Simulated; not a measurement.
Pa XIII, 79 electrons, occupied as [Kr] 4d10 4f14 5s2 5p5 5d10 6s2 (not the ground configuration).

All-electron calculation, scalar-relativistic Kohn-Sham, PBEsol, spin-polarised, spherical densities, finite nucleus; open shells are filled with parallel spins first (spin-orbit coupling, left out, can overturn this in heavy ions); Fermi nuclear charge, rms radius 5.6995 fm. Program: a radial shooting solver on a logarithmic mesh with Libxc functionals.

Energy parts (eV):
| part | energy |
|---|---|
| total | -738575.33 |
| kinetic | 863736.11 |
| electron-nucleus | -1850507.98 |
| Hartree | 260411.10 |
| exchange-correlation | -12214.56 |

Orbitals (lengths in bohr, moments of r in powers of bohr; r(90%) holds 90 % of the orbital's charge):
orbital  occ.  eigenvalue (eV)  r(90%)
1s up       1        -113047.0  0.0257
1s down     1        -113046.8  0.0257
2s up       1        -21208.04  0.0910
2s down     1        -21207.89  0.0910
2p up       3        -17731.88  0.0885
2p down     3        -17731.67  0.0885
3s up       1        -5477.181   0.221
3s down     1        -5477.009   0.221
3p up       3        -4508.801   0.231
3p down     3        -4508.613   0.231
3d up       5        -3650.970   0.217
3d down     5        -3650.786   0.217
4s up       1        -1525.796   0.466
4s down     1        -1525.518   0.466
4p up       3        -1208.815   0.506
4p down     3        -1208.525   0.506
4d up       5        -884.0233   0.538
4d down     5        -883.6999   0.538
4f up       7        -538.0951   0.560
4f down     7        -537.7404   0.559
5s up       1        -478.0793   0.951
5s down     1        -476.8750   0.951
5p up       3        -378.5962    1.07
5p down     2        -377.4081    1.07
5d up       5        -270.8958    1.24
5d down     5        -269.8702    1.25
6s up       1        -202.9958    1.83
6s down     1        -202.7127    1.83

The highest occupied level is 6s down at -202.71 eV. The density falls to 0.001 e/bohr^3 at r = 2.43 bohr.

Time and hardware: the run behind this took 0.27 s (wall time) on one thread (processor not recorded).
